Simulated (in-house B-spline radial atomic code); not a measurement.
The outermost shell (largest non-relativistic mean radius) with and without relativity; Dirac values are averaged over j. Computed with a radial B-spline atomic code at the basis-set limit: non-relativistic Hartree-Fock and Dirac-Hartree-Fock, averages of the configuration (point nuclei without relativity, finite nuclei with it).

| ion | configuration | outermost shell | radius non-relativistic (bohr) | radius Dirac (bohr) | radius change (%) | level non-relativistic (eV) | level Dirac (eV) |
| --- | --- | --- | --- | --- | --- | --- | --- |
| Cr | [Ar] 3d5 4s1 | 4s | 3.8431 | 3.7938 | -1.2821 | -5.647 | -5.7391 |
| Mo | [Kr] 4d5 5s1 | 5s | 4.0787 | 3.9149 | -4.0159 | -5.454 | -5.7701 |
| W | [Xe] 4f14 5d4 6s2 | 6s | 3.7981 | 3.3946 | -10.624 | -6.196 | -7.2568 |
| Sg | [Rn] 5f14 6d4 7s2 | 7s | 4.1352 | 3.129 | -24.332 | -5.664 | -8.6771 |

Cost: 8 timed runs behind this took 0.07 to 2.9 s of wall time each (median 0.82 s), on one thread (processor not recorded).
